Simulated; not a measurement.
The numbers below are computed, except where a source is named.
Numerical settings for the radium ion Ra+, [Rn] 7s1. Level of theory: Dirac Kohn-Sham, BLYP, spin-unpolarised, spherical densities, finite nucleus; Fermi nuclear charge, rms radius 5.7211 fm (a radial shooting solver on a logarithmic mesh with Libxc functionals). The defaults (mesh step 0.008 in ln r, mesh end at 40 bohr or more with all orbitals vanishing there, Anderson mixing 0.5 over 9 steps, residual threshold near 1e-9 with the energy settled to 1e-9 hartree or 1e-11 of itself, here a cap of 79 iterations) give E = -25039.734 hartree and 7s1/2 at -7.688 eV in 14 iterations. Run on one thread of a shared host, so times are rough (Intel(R) Xeon(R) Platinum 8488C): 0.26 s of CPU time, 0.26 s wall, 14 iterations on 2398 mesh points. Changes against that run (0 stands for a change within the tolerance of the run):

setting                    iterations  converged  E (mhartree)  e(7s1/2) (meV)  CPU (s)
mesh step in ln r 0.012            14        yes             0               0     0.22
mesh step in ln r 0.005            15        yes             0               0     0.48
mesh step in ln r 0.03             14        yes       +0.0191               0      0.1
mesh end (bohr) 5                  14        yes          +225       +6.55e+03     0.27
mesh end (bohr) 12                 14        yes       +0.0969           +7.36     0.28
residual threshold 0.1              9        yes             0          +0.381     0.23
residual threshold 0.001            9        yes             0          +0.381     0.19
mixing 0.05                        24        yes             0               0     0.39
linear mixing, mixing 1            79         no     +3.85e+05       -4.94e+05      4.6
linear mixing, mixing 0.5          30        yes             0               0     0.37
mixing history 20                  19        yes             0               0     0.27
iteration cap 5                     5         no         +1.27           +44.9      0.1

Settings that end as converged yet miss the energy by more than 1 mhartree: mesh end (bohr) 5 (+0.225 hartree). A mesh that ends early acts as a hard wall.
